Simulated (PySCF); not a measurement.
Structure elucidation problem

The spectra below were simulated for a compound C6H14Si3.

1H NMR (400 MHz, computed): δ 7.25 (m, 1H), 5.95 (br s, 1H), 5.88 (m, 1H), 5.77 (br s, 1H), 4.39 (m, 1H), 4.21 (m, 1H), 4.17 (m, 1H), 4.09 (m, 1H), 3.70 (m, 1H), 2.27 (m, 1H), 2.04 (s, 3H), 1.49 (m, 1H).

13C{1H} NMR (computed): δ 159.4, 149.4, 135.3, 122.5, 27.9, 17.4.

PySCF 2.14.0 with density-fitted response routines calculation with PBE0/pcSseg-1 with gauge-including orbitals and geometry: GFN2-xTB; non-relativistic, fast rotation and ring inversion assumed for equivalent nuclei, single conformer, gas phase.

Shifts are taken against calculated references (same method and geometry level): 1H (31.72 ppm) and 13C (186.93 ppm) vs TMS.

Which of these isomers gave the spectra?
A. C=C(C)[Si@H]1[SiH2]C=CC[SiH2]1
B. C=C[SiH2]/C=C(\C=C)[SiH2][SiH3]
C. C#C[C@@H]1[SiH2]C[SiH2][C@@H](C)[SiH2]1
D. C[SiH2]C#C[C@@H]1[SiH2]C[Si@@H]1C
E. C=C(C)[Si]([SiH3])([SiH3])C#CC

Answers

A. 

- Rings plus π bonds: 3 (1 ring in the answer).
- 6 carbon signals for 6 carbons: no two carbons are equivalent.
- Carbon types of the structure: 1 × C, 2 × CH, 2 × CH2, 1 × CH3, leaving 5 H on heteroatoms.
- δC 159.4, 122.5: alkene CH; an sp2 carbon of a C=C bond.
- δC 149.4: fully substituted alkene carbon; an sp2 carbon of a C=C bond.
- δC 135.3: terminal =CH2 carbon; the olefinic region.
- δH 7.25, 5.88: hydrogen on an alkene CH; a vinylic proton, deshielded by the sp2 carbon and the C=C anisotropy.
- δH 2.04: hydrogen on an allylic methyl carbon; allylic position.

The others: C#C[C@@H]1[SiH2]C[SiH2][C@@H](C)[SiH2]1 has carbons computed at 88.8, 72.9, 13.4, -0.3, -1.2, -11.1, with a different DEPT pattern; C=C[SiH2]/C=C(\C=C)[SiH2][SiH3] would give 10 signals for carbon-bound and other non-exchanging H, not 12; C=C(C)[Si]([SiH3])([SiH3])C#CC would give 5 signals for carbon-bound and other non-exchanging H, not 12; C[SiH2]C#C[C@@H]1[SiH2]C[Si@@H]1C would give 10 signals for carbon-bound and other non-exchanging H, not 12.

Shifts are as computed. Against solution values, carbons near 30 ppm lie about +3 ppm off and those near 130 ppm about +5 ppm. Of 1309 compounds with measured shifts, 239 miss one by over three times the rms of a fit or turn the order of signals round; such compounds aren't used in these exercises. No couplings were computed; multiplicities are counted from neighbouring protons, with m where these are inequivalent, close in shift, in a saturated or five-membered ring or joined by F or P, and br s for small geminal =CH2 splittings.

Time and hardware: 5 timed runs behind this (PBE0/pcSseg-1 NMR shielding; inputs of 23 atoms) took 73 s to 2.2 min of wall time each (median 1.9 min), on one thread of Arm Neoverse N1 or Arm Neoverse V1. The hosts were shared, so the times are rough.
